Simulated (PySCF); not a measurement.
Al(H)2(Cl)(SH2) (AlClH4S), SMILES S.[AlH2][Cl] (of its parts, which are bonded in the computed structure), neutral, multiplicity 1.

Coordinates come from a B3LYP-D3(BJ)/def2-TZVP optimisation.

The numbers are results of B3LYP-D3(BJ)/def2-TZVP run with PySCF, not measurements.

Frequencies are harmonic and unscaled.

**Question.** Estimate the vibrational spectrum. (Estimate from the structure and the level; the computed values follow.)

**Answer.** 
```
mode  ν (cm⁻¹)  IR (km/mol)  moving atoms (share of kinetic energy)
----  --------  -----------  --------------------------------------
1          110          5.2        Cl 42 %, S 32 %, Al 15 %, H 11 %
2          116         14.9                                  H 93 %
3          220         24.7                         Al 51 %, S 45 %
4          297         13.9                                  H 98 %
5          433         21.3                H 69 %, Cl 14 %, Al 11 %
6          486         32.0                Al 42 %, Cl 33 %, H 24 %
7          518         40.5                                  H 91 %
8          584          2.6                                  H 93 %
9          668        417.9                                  H 93 %
10         770        251.5                                  H 94 %
11        1204          0.7                                  H 97 %
12        1936        117.6                                  H 99 %
13        1941        253.9                                  H 95 %
14        2671          7.7                                  H 97 %
15        2681          7.8                                  H 97 %
```
